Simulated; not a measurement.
Input (PBE/def2-TZVPD):

Input:
```yaml
crystal:
  periodic: [false, false, false]
  atoms:
    - {symbol: Be, position_ang: [-0.00000000, -0.00000000, -0.95051621]}
    - {symbol: F, position_ang: [0.00000000, 0.00000000, 0.42245165]}
basis:
  gaussian:
    orbitals: def2-TZVPD
hamiltonian:
  xc: {name: PBE}
total_charge: -1
```

Output:

```
Functional definition: PBE
integrals: 0.01 GiB planned
354 factors; their error is unknown
mean field: 0.09 GiB planned
mean field evaluation 1: about -3043.9348 eV, gradient 1.9e2 eV
mean field evaluation 2: about -3009.5306 eV, gradient 2.7e2 eV
mean field evaluation 4: about -3117.1215 eV, gradient 1.1e1 eV
mean field evaluation 8: about -3117.3853 eV, gradient 1.3e-2 eV
mean field -3117.38036720 eV, -114.5616154584 hartree, gradient 2.7e-5 eV, S^2 0.000000; 0 other end points of the search recorded, 0 dependent functions left out
reference -3117.38039298 eV, -114.5616164058 hartree; 7, 7 occupied and 55, 55 virtual orbitals, 354 factors
Total energy: -3117.38039298 eV, -114.5616164058 hartree
```

This state (charge -1, singlet) is run at the relaxed geometry of the species with charge 0 and multiplicity 2.
